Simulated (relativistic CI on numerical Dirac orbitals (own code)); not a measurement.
**Po XXVII: q coefficients**

These numbers are calculated, not measured: Dirac-Coulomb-Breit CI, KLI orbitals optimised for each configuration, derivatives by finite differences, unscaled Slater integrals, QED left out (own radial code, finite nucleus).

Configuration list (outside the closed core [Ar] 3d10 4s2): 4p6 4d10 4f12, 4p6 4d10 4f11 5s, 4p6 4d10 4f10 5s2, 4p6 4d9 4f13, 4p6 4d10 4f11 5p, 4p6 4d8 4f14, 4p6 4d10 4f11 5d, 4p5 4d10 4f13. Levels of other configurations are missing.

With x = (α/α₀)² − 1 an excitation energy changes as ω = ω₀ + qx; K = 2q/ω₀ is the relative enhancement. Terms are leading LS components, so labels can repeat.

Lowest level 4p6 4d10 4f12 3H_6.

```tsv
Level	ω₀ (cm⁻¹)	q (cm⁻¹)	K
4p6 4d10 4f12 3F_4	10973	-1716	-0.313
4p6 4d10 4f12 1D_2	44527	5460	0.245
4p6 4d10 4f12 3H_5	46658	44750	1.92
4p6 4d10 4f12 3F_4	58058	45800	1.58
4p6 4d10 4f12 3F_3	61749	45270	1.47
4p6 4d10 4f12 3P_2	94472	45930	0.972
4p6 4d10 4f12 3P_0	99677	11240	0.226
4p6 4d10 4f12 3H_4	102554	90460	1.76
4p6 4d10 4f12 1I_6	109074	40700	0.746
4p6 4d10 4f12 3P_1	118244	45450	0.769
4p6 4d10 4f12 1D_2	140186	83580	1.19
4p6 4d10 4f12 1S_0	223940	78190	0.698
4p6 4d10 4f11 5s 5I°_8	697471	-755900	-2.17
4p6 4d10 4f11 5s 3I°_7	712270	-750000	-2.11
4p6 4d10 4f11 5s 5F°_5	733422	-758100	-2.07
4p6 4d10 4f11 5s 3H°_6	739219	-745600	-2.02
4p6 4d10 4f11 5s 3H°_4	740922	-753800	-2.03
4p6 4d10 4f11 5s 3H°_5	746457	-742400	-1.99
4p6 4d10 4f11 5s 5I°_7	747952	-712000	-1.9
4p6 4d10 4f11 5s 5I°_6	753052	-715000	-1.9
4p6 4d10 4f11 5s 3P°_2	753221	-754000	-2
4p6 4d10 4f11 5s 3D°_1	758843	-755000	-1.99
4p6 4d10 4f11 5s 5I°_4	773446	-706900	-1.83
```

At this charge transitions that keep the count of f electrons are usually good to a few per cent. Terms inside the open d or f shell come out too wide with unscaled integrals, by 10 to 20 % near the neutral atom and by less at high charge. Levels that differ in their count of f electrons can be misplaced by several ten thousand cm⁻¹, since the correlation energy of f electrons is missing or only estimated; rates across such gaps can be off by orders of magnitude.
